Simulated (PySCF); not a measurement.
gallium atom (Ga), doublet.

The PySCF input:
```python
from pyscf import gto, scf, dft, solvent

mol = gto.Mole()
mol.atom = '''
    Ga    0.00000000    0.00000000    0.00000000
'''
mol.basis = 'def2-svp'
mol.spin = 1
mol.verbose = 4
mol.build()

mf = dft.UKS(mol)
mf.xc = 'm062x'
mf = mf.PCM()
mf.with_solvent.method = 'IEF-PCM'
mf.with_solvent.eps = 46.826
mf.with_solvent.vdw_scale = 1.0
mf.kernel()
mf.analyze()
```

**Question.** What does this run give for the dipole moment, HOMO energy, total energy, <S^2>?

**Answer.** 
```yaml
dipole_moment: 0.00 D
HOMO energy: -3.85 eV
total_energy: -1924.5668 Eh
"<S^2>": 0.754
```

These values belong to the state on which the SCF converged, which isn't shown to be the lowest.
